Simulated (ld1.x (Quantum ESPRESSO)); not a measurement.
**Pseudopotential generation for Al (Z = 13): PAW, PBEsol, scalar-relativistic.**

| Item | Value |
| --- | --- |
| Element | aluminium (Al) |
| Generator | ld1.x (Quantum ESPRESSO) 7.5 |
| Type | PAW |
| Functional | PBEsol |
| Relativity | scalar-relativistic |
| Frozen core | [Ne] |
| Valence charge | 3 |
| Reference configuration | 3s1 3p0 (charge +2) |
| Partial waves | 3s (bound): rcut 1.15, rcutus 1.50 bohr; 3s channel at -1.35 Ry: rcut 1.15, rcutus 1.50 bohr; 3p (bound, empty): rcut 1.45, rcutus 1.80 bohr; 3p channel at -0.4 Ry: rcut 1.45, rcutus 1.80 bohr; 3d channel at -0.1 Ry: rcut 1.25, rcutus 1.60 bohr; 3d channel at 0.45 Ry: rcut 1.25, rcutus 1.60 bohr |
| Local potential | all-electron potential smoothed inside 1.65 bohr (lloc = -1) |
| Core correction | Bessel-smoothed model core inside 1.50 bohr |
| Augmentation charge | PSQ, inside the norm-conserving radii |

All-electron outer shells of the reference configuration (PBEsol, scalar-relativistic, ld1.x):

```tsv
shell	level (eV)	outermost node (bohr)	outermost maximum (bohr)
3s	-23.65	0.79	1.91
3p	-17.14	0.80	2.19
```

(1) Is a potential produced?

Answers

(1) No. ld1.x (Quantum ESPRESSO) 7.5 stopped with "new_paw_hamiltonian: negative rho": the pseudo-density turned negative during the self-consistent test, most likely because a state had been found with a wrong node count and its wave set to zero before. Before that it printed "Warning: n=1, l=0 expected 0 nodes, found 1".

Run time: the run behind this lasted 0.34 s of wall time on one thread (processor not recorded).
